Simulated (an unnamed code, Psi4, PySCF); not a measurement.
Dimer: GeH4 (SMILES [GeH4]) (first 5 atoms) with CH6Si (SMILES C[SiH3]); geometry from B3LYP-D3(BJ)/def2-TZVP, rigid monomers moved along the line of their centres of mass till Ge1···H10 is 3.62 Å.
(charge 0, multiplicity 1):
```xyz
13

Ge     0.187    -0.150     0.205
H      0.703    -1.195     1.205
H      0.869    -0.358    -1.155
H      0.497     1.258     0.732
H     -1.333    -0.312     0.045
C     -1.313     0.355     4.386
Si     0.438    -0.045     4.928
H     -1.476     1.434     4.361
H     -2.038    -0.080     5.076
H     -1.521    -0.041     3.391
H      1.428     0.611     4.041
H      0.675    -1.508     4.892
H      0.668     0.432     6.315
```

Interaction energies are E(AB) − E(A) − E(B) at the monomers' geometry in the complex; basis-set methods are counterpoise corrected. Rows marked so take none.

Cores are frozen in the correlated methods. Filled d and f shells under p-block atoms count as core. CBS: X⁻³ extrapolation of the correlation energy, Hartree–Fock from the larger set. Rows in 3-21G, 6-31G*, STO-3G carry no dispersion term and start afresh at each structure (6-31G* with six Cartesian d functions); the Pople sets are all-electron and without relativity.

The values were computed with the unnamed code with Gaussian orbitals; Psi4 for SAPT; PySCF for 3-21G rows, 6-31G* rows, STO-3G rows, the dispersion terms. Each number belongs to the level named beside it.

```
level                                                 interaction energy (kcal/mol)
----------------------------------------------------  -----------------------------
HF/STO-3G (no counterpoise)                                                    0.15
HF/6-31G*                                                                      0.35
B3LYP/3-21G (no counterpoise)                                                 -0.59
B3LYP-D3(BJ)/def2-TZVPPD                                                      -1.08
M06-2X/6-31G* (no counterpoise)                                               -0.83
wB97X-V/def2-TZVPPD                                                           -0.92
SCS-MP2/def2-TZVPPD                                                           -0.48
MP2/CBS(def2-SVPD, def2-TZVPPD) + ΔCCSD(T)/def2-SVPD                          -0.80
SAPT0/aug-cc-pVDZ                                                                 …
```

Question: What belongs in the gaps?

Answer: 
- SAPT0/aug-cc-pVDZ, interaction energy (kcal/mol): -0.76
